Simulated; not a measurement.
Results at the PBE0-D4/def2-TZVP geometry: HOMO energy (B3LYP/def2-TZVPP) -6.19 eV; size of the dipole moment (ωB97M-V/def2-TZVPP) 1.60 D; HOMO energy (ωB97M-V/def2-TZVPP) -8.55 eV.

Each molecule was computed in one conformer, which needn't be the lowest.

(1) Which molecule gave them?
A. `CC([SiH3])=S`
B. `C=C([SiH3])S`
C. `SC1C[SiH2]1`
D. `[SiH3]CC=S`

Results:

(1) C. The others give `CC([SiH3])=S`: -6.16, 2.06, -8.56; `C=C([SiH3])S`: -6.46, 1.16, -8.81; `[SiH3]CC=S`: -6.20, 2.52, -8.66.

B3LYP here is the variant with VWN-RPA as its local correlation; programs differ in this.

Wall-clock times of runs on species here: PBE0-D4/def2-TZVP vibrational analysis (4 runs), 76 s to 3.8 min each. They ran on 2 threads of various AMD EPYC, Arm Neoverse and Intel Xeon processors. Shared hosts; development build.
